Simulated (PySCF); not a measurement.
How exact exchange moves a shielding

Molecule: `InChI=1S/Cl2Ge2H4/c1-4(2)3/h4H,3H3`.

Numbering as in the mapped SMILES `[Cl:1][GeH:2]([Cl:3])[GeH3:4]` (H(Xn): hydrogen on atom n).

GIAO shieldings (ppm, equivalent atoms averaged) in PySCF 2.14.0 with density-fitted response routines on the PBE0-D3(BJ)/def2-SVP geometry, basis pcSseg-2, gas phase, non-relativistic:

```csv
functional,exact exchange (%),σ(Cl1/Cl3),σ(Ge2),σ(Ge4)
BLYP,0,811.1,1139.3,1533.6
BP86,0,823.8,1159.8,1555.3
PBE,0,828.0,1175.1,1569.2
B3LYP,20,853.5,1203.1,1580.1
PBE0,25,878.3,1253.7,1624.6
BHandHLYP,50,905.2,1299.1,1646.5
HF,100,974.5,1455.6,1750.0
```

(1) Fit each shielding as a line in the percentage of exact exchange.

(2) What does the line predict for mPW1PW91 (25 %), and what does the run give?

Results:

(1) σ(Cl1/Cl3) = 824.7 + 1.55 x (rms 8.1 ppm); σ(Ge2) = 1158.3 + 2.96 x (rms 14.0 ppm); σ(Ge4) = 1553.8 + 1.96 x (rms 13.7 ppm). The functionals also differ in their semilocal parts, which the line can't hold; Hartree–Fock has no correlation at all.

(2) σ(Cl1/Cl3): 863.5 predicted, 876.8 computed; σ(Ge2): 1232.3 predicted, 1245.7 computed; σ(Ge4): 1602.8 predicted, 1615.7 computed ppm.

Time and hardware: 8 timed runs behind this (inputs of 8 atoms) needed 32 to 47 s of wall time each (median 39 s), on one thread of Arm Neoverse V1 or Arm Neoverse V2. Of these: HF/pcSseg-2 NMR shielding, 32 s; PBE0/pcSseg-2 NMR shielding, 34 s; PBE/pcSseg-2 NMR shielding, 46 s; BP86/pcSseg-2 NMR shielding, 47 s. This isn't a like-for-like benchmark. The hosts were shared with other jobs.
